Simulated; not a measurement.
Correlation energies from several functionals, in hartree. Species: Mc [Rn] 5f14 6d10 7s2 7p3; K [Ar] 4s1; Mo+ [Kr] 4d5. All-electron calculation, non-relativistic Kohn-Sham, r2SCAN, spin-polarised, spherical densities, point nucleus; meta-GGA in the generalised Kohn-Sham scheme. Program: a radial shooting solver on a logarithmic mesh with Libxc functionals. Every spin shell is full or empty, so the densities are truly spherical. Functionals are evaluated on that one density, not self-consistently.

| functional | Mc | K | Mo+ |
|---|---|---|---|
| PW92 | -12.517 | -1.4888 | -3.7995 |
| VWN5 | -12.565 | -1.4956 | -3.8171 |
| PZ | -12.534 | -1.4862 | -3.7920 |
| Chachiyo | -12.395 | -1.4627 | -3.7433 |
| PBEsol | -8.4614 | -0.84970 | -2.3603 |
| LYP | -6.3898 | -0.78069 | -1.9988 |
| P86 | -8.5179 | -0.83449 | -2.3520 |
| PW91 | -8.1384 | -0.80020 | -2.2497 |
| AM05 | -11.885 | -1.3538 | -3.5290 |
| OP (B88) | -6.3050 | -0.75276 | -1.9320 |
| TPSS | -7.6123 | -0.73466 | -2.0759 |
| revTPSS | -7.6651 | -0.75194 | -2.1024 |
| SCAN | -7.6641 | -0.72098 | -2.0712 |
| r2SCAN | -7.6660 | -0.72785 | -2.0857 |
| B95 | -9.5387 | -0.85512 | -2.5011 |

Cost: 3 timed runs behind this took 0.16 to 0.32 s of wall time each, on one thread (processor not recorded).
